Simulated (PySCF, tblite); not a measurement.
Parent: `[CH2:1]=[CH:2][N:3]1[CH2:4][CH2:5][CH2:6][NH:7]1` with C1–C2–N3–C4 156°, C2–N3–C4–C5 -163°, N3–C4–C5–C6 -6°, C4–C5–C6–N7 28°, C5–C6–N7–N3 -39°, C5H10N2.

The geometries are computed with GFN2-xTB (gas phase). One conformer each, not checked by frequencies here.

```tsv
coordinate of the parent	value
C1=C2	1.329 Å
C2–N3	1.372 Å
N3–C4	1.464 Å
C4–C5	1.535 Å
C5–C6	1.543 Å
C6–N7	1.450 Å
N3–N7	1.412 Å
C1–C2–N3	125.6°
C2–N3–C4	121.0°
C2–N3–N7	118.7°
C4–N3–N7	110.6°
N3–C4–C5	104.0°
C4–C5–C6	102.6°
C5–C6–N7	105.3°
N3–N7–C6	102.6°
```

Question: How does the shared frame change in `[CH2:1]=[CH:2][N:3]1[CH2:4][CH2:5][CH2:6][N:7]1[CH:8]=[CH2:9]` with C1–C2–N3–C4 -25°, C6–N7–C8–C9 146°, C2–N3–C4–C5 -143°, N3–C4–C5–C6 21°, C4–C5–C6–N7 -35°, C5–C6–N7–C8 -96°, C7H12N2? Atoms pair as C1 = C9, C2 = C8, N3 = N7, C4 = C6, C5 = C5, C6 = C4, N7 = N3 (parent first).

Answer: 
```csv
parent,relative,value in the relative,change
C1=C2,C9=C8,1.326 Å,-0.003
C2–N3,C8–N7,1.390 Å,+0.018
N3–C4,N7–C6,1.451 Å,-0.013
C4–C5,C6–C5,1.534 Å,-0.001
C5–C6,C5–C4,1.534 Å,-0.009
C6–N7,C4–N3,1.456 Å,+0.006
N3–N7,N7–N3,1.413 Å,+0.001
C1–C2–N3,C9–C8–N7,125.5°,-0.1
C2–N3–C4,C8–N7–C6,118.9°,-2.1
C2–N3–N7,C8–N7–N3,115.7°,-3.0
C4–N3–N7,C6–N7–N3,106.0°,-4.6
N3–C4–C5,N7–C6–C5,103.3°,-0.7
C4–C5–C6,C6–C5–C4,101.9°,-0.7
C5–C6–N7,C5–C4–N3,104.7°,-0.6
N3–N7–C6,N7–N3–C4,110.4°,+7.8
```

Of the parent's bonds, C2–N3 changes most (+0.018 Å). Bonds of the relative outside the shared frame: C1=C2 1.329, C2–N3 1.374 Å. Point group C1 → C1.

Question: How does the shared frame change in `[CH2:1]=[CH:2][N:3]1[NH:4][CH2:5][CH2:6][C@@H:7]1[CH2:8][CH3:9]` with C1–C2–N3–N4 19°, C6–C7–C8–C9 177°, C2–N3–N4–C5 105°, N3–N4–C5–C6 37°, N4–C5–C6–C7 -26°, C5–C6–C7–C8 126°, C7H14N2? Atoms pair as C1 = C1, C2 = C2, N3 = N3, C4 = C7, C5 = C6, C6 = C5, N7 = N4 (parent first).

Answer: 
| parent | relative | value in the relative | change |
| --- | --- | --- | --- |
| C1=C2 | C1=C2 | 1.327 Å | -0.002 |
| C2–N3 | C2–N3 | 1.383 Å | +0.011 |
| N3–C4 | N3–C7 | 1.468 Å | +0.004 |
| C4–C5 | C7–C6 | 1.546 Å | +0.011 |
| C5–C6 | C6–C5 | 1.539 Å | -0.004 |
| C6–N7 | C5–N4 | 1.456 Å | +0.006 |
| N3–N7 | N3–N4 | 1.414 Å | +0.002 |
| C1–C2–N3 | C1–C2–N3 | 125.4° | -0.2 |
| C2–N3–C4 | C2–N3–C7 | 119.6° | -1.4 |
| C2–N3–N7 | C2–N3–N4 | 115.8° | -2.9 |
| C4–N3–N7 | C7–N3–N4 | 109.4° | -1.2 |
| N3–C4–C5 | N3–C7–C6 | 104.7° | +0.7 |
| C4–C5–C6 | C7–C6–C5 | 103.0° | +0.4 |
| C5–C6–N7 | C6–C5–N4 | 104.9° | -0.4 |
| N3–N7–C6 | N3–N4–C5 | 104.7° | +2.1 |

Of the parent's bonds, C2–N3 and C4–C5 change most and about equally (+0.011 Å). Bonds of the relative outside the shared frame: C7–C8 1.533, C8–C9 1.524 Å. Point group C1 → C1.

Question: How does the shared frame change in `[CH2:1]=[CH:2][N:3]1[NH:4][CH2:5][CH2:6][C@@H:7]1[CH3:8]` with C1–C2–N3–N4 20°, C2–N3–N4–C5 89°, N3–N4–C5–C6 38°, N4–C5–C6–C7 -16°, C5–C6–C7–C8 107°, C6H12N2? Atoms pair as C1 = C1, C2 = C2, N3 = N3, C4 = C7, C5 = C6, C6 = C5, N7 = N4 (parent first).

Answer: 
```json
{"parent": "C1=C2", "relative": "C1=C2", "value in the relative": "1.330 Å", "change": "+0.001"}
{"parent": "C2–N3", "relative": "C2–N3", "value in the relative": "1.382 Å", "change": "+0.010"}
{"parent": "N3–C4", "relative": "N3–C7", "value in the relative": "1.455 Å", "change": "-0.009"}
{"parent": "C4–C5", "relative": "C7–C6", "value in the relative": "1.551 Å", "change": "+0.016"}
{"parent": "C5–C6", "relative": "C6–C5", "value in the relative": "1.536 Å", "change": "-0.007"}
{"parent": "C6–N7", "relative": "C5–N4", "value in the relative": "1.463 Å", "change": "+0.013"}
{"parent": "N3–N7", "relative": "N3–N4", "value in the relative": "1.417 Å", "change": "+0.005"}
{"parent": "C1–C2–N3", "relative": "C1–C2–N3", "value in the relative": "127.6°", "change": "+2.0"}
{"parent": "C2–N3–C4", "relative": "C2–N3–C7", "value in the relative": "119.2°", "change": "-1.8"}
{"parent": "C2–N3–N7", "relative": "C2–N3–N4", "value in the relative": "120.3°", "change": "+1.6"}
{"parent": "C4–N3–N7", "relative": "C7–N3–N4", "value in the relative": "103.5°", "change": "-7.1"}
{"parent": "N3–C4–C5", "relative": "N3–C7–C6", "value in the relative": "104.5°", "change": "+0.5"}
{"parent": "C4–C5–C6", "relative": "C7–C6–C5", "value in the relative": "103.7°", "change": "+1.1"}
{"parent": "C5–C6–N7", "relative": "C6–C5–N4", "value in the relative": "102.5°", "change": "-2.8"}
{"parent": "N3–N7–C6", "relative": "N3–N4–C5", "value in the relative": "105.7°", "change": "+3.1"}
```

Of the parent's bonds, C4–C5 changes most (+0.016 Å). Bonds of the relative outside the shared frame: C7–C8 1.525 Å. Point group C1 → C1.
